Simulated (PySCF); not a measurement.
**Distorted geometries of [Tl(CCH)2]−**

[Tl(CCH)2]− (singlet). PySCF 2.14.0, RKS BP86, Tl def2-SVP with ECP60, C def2-SVP, H def2-SVP; non-relativistic Hamiltonian with scalar-relativistic core potentials where named; density fitting; no spin-orbit coupling. Relaxed geometry:

```xyz
7

Tl   -1.4077   -1.2575    0.0000
C    -0.1983   -0.1771    1.8312
C     0.2331    0.2082    2.9349
H     0.6348    0.5671    3.8761
C    -0.1983   -0.1771   -1.8312
C     0.2331    0.2082   -2.9349
H     0.6348    0.5671   -3.8761
```

Task: Order these distorted geometries by energy above the relaxed one, lowest first.
A.
```xyz
7

Tl   -1.2973   -1.0547    0.0871
C    -0.2910   -0.2820    1.8999
C     0.0555    0.1663    2.9379
H     0.6866    0.5983    3.7941
C    -0.0431   -0.1093   -1.9767
C     0.2822    0.0572   -2.9884
H     0.5386    0.5632   -3.7539
```
B.
```xyz
7

Tl   -1.3809   -1.2597    0.0041
C    -0.1722   -0.2438    1.8669
C     0.2333    0.2622    2.9079
H     0.6085    0.6068    3.8151
C    -0.1633   -0.2247   -1.8213
C     0.1827    0.1961   -2.9306
H     0.6235    0.6019   -3.8421
```
C.
```xyz
7

Tl   -1.4146   -1.2356   -0.0063
C    -0.0929   -0.3444    1.7556
C     0.2379    0.2260    2.9245
H     0.6088    0.5747    3.8447
C    -0.3060   -0.1564   -1.6316
C     0.2899    0.2441   -2.9271
H     0.6085    0.6305   -3.9597
```

Result: B (0.08 eV), C (2.13 eV), A (2.97 eV).

Task: Which forces (eV/Å) act in the one that lies 0.08 eV up?

Result: 
```
Tl  -0.13 -0.11  0.06
C   -0.54 -0.56 -1.54
C   -0.05 -0.12 -0.04
H    0.64  0.72  1.57
C   -0.29 -0.27  0.79
C    0.57  0.43 -0.97
H   -0.20 -0.10  0.13
```
Forces carry noise of the integration grid, about 0.01 to 0.03 eV/Å.

Cost: 4 timed runs behind this (inputs of 7 atoms) took 2.8 to 65 s of wall time each, on 2 threads of Arm Neoverse V2. The hosts were shared with other jobs.
